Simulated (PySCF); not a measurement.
Ground-state electric properties of a mixed set of molecules.

All values: CAM-B3LYP/def2-SVPD (PySCF) at PBE0-D3(BJ)/def2-SVP geometries, gas phase, one conformer each. Core orbitals are frozen in the response; Δα² is half the sum of the squared differences of the principal polarisabilities.

Question: Rank by mean static polarisability, lowest first.
A. `C1(CN[SiH3])CC1`
B. `CCC/C=N/[SiH3]`
C. `FC1=CC[SiH2]C1`
D. `C=N[SiH2]CCC`
E. `CSC1=CC=C[SiH2]1`
F. `B1NCCN1`

Answer: F (7.69 Å³), C (10.56 Å³), A (12.20 Å³), D (12.55 Å³), B (12.82 Å³), E (15.89 Å³).

Question: Rank by HOMO energy, lowest first.
A. `B1NCCN1`
B. `CSC1=CC=C[SiH2]1`
C. `CCC/C=N/[SiH3]`
D. `[SiH3]NCC1CC1`

Answer: C (-8.43 eV), D (-8.12 eV), A (-7.37 eV), B (-6.97 eV).

Question: Rank by polarisability anisotropy Δα, lowest first.
A. `[SiH3:1][NH:2][CH2:3][CH:4]1[CH2:5][CH2:6]1` with Si1–N2–C3–C4 144°, N2–C3–C4–C5 -150°
B. `[CH3:1][S:2][C:3]1=[CH:4][CH:5]=[CH:6][SiH2:7]1` with C1–S2–C3–C4 -178°
C. `B1NCCN1`
D. `[CH3:1][CH2:2][CH2:3]/[CH:4]=[N:5]/[SiH3:6]` with C1–C2–C3–C4 65°, C2–C3–C4–N5 -124°

Answer: C (2.26 Å³), A (3.22 Å³), D (4.71 Å³), B (8.78 Å³).

All values together:

| SMILES | formula | μ (D) | HOMO (eV) | LUMO (eV) | α (Å³) | Δα (Å³) | electrons | α per electron (Å³) | ΔSCF removal energy (eV) |
| --- | --- | --- | --- | --- | --- | --- | --- | --- | --- |
| FC1=CC[SiH2]C1 | C4H7FSi | 1.47 | -8.34 | 1.12 | 10.56 | 3.12 | 54 | 0.195 | – |
| C=N[SiH2]CCC | C4H11NSi | 1.23 | -8.44 | 0.35 | 12.55 | 4.80 | 56 | 0.224 | 9.25 |
| CCC/C=N/[SiH3] | C4H11NSi | 1.94 | -8.43 | 0.49 | 12.82 | 4.71 | 56 | 0.229 | 9.08 |
| CSC1=CC=C[SiH2]1 | C5H8SSi | 0.97 | -6.97 | -0.46 | 15.89 | 8.78 | 68 | 0.234 | 7.60 |
| B1NCCN1 | C2H7BN2 | 1.27 | -7.37 | 1.21 | 7.69 | 2.26 | 38 | 0.202 | 8.24 |
| [SiH3]NCC1CC1 | C4H11NSi | 1.22 | -8.12 | 1.20 | 12.20 | 3.22 | 56 | 0.218 | 8.82 |

Conformers: `[CH2:1]=[N:2][SiH2:3][CH2:4][CH2:5][CH3:6]` with C1–N2–Si3–C4 120°, N2–Si3–C4–C5 162°, Si3–C4–C5–C6 61°; `[CH3:1][CH2:2][CH2:3]/[CH:4]=[N:5]/[SiH3:6]` with C1–C2–C3–C4 65°, C2–C3–C4–N5 -124°; `[CH3:1][S:2][C:3]1=[CH:4][CH:5]=[CH:6][SiH2:7]1` with C1–S2–C3–C4 -178°; `[SiH3:1][NH:2][CH2:3][CH:4]1[CH2:5][CH2:6]1` with Si1–N2–C3–C4 144°, N2–C3–C4–C5 -150°.

A dash marks a removal energy that wasn't run or isn't settled.

Question: By how much does the ΔSCF value exceed −ε(HOMO) over the species that have both?

Answer: By 0.63 to 0.87 eV, 0.73 eV on average, over 5 species.

Run times: 6 timed runs behind this (TDDFT CAM-B3LYP/def2-SVPD; inputs of 12 to 17 atoms) needed 35 s to 3.4 min of wall time each (median 60 s), on one thread of AMD EPYC 9R45 (where recorded). Some hosts were shared with other jobs.
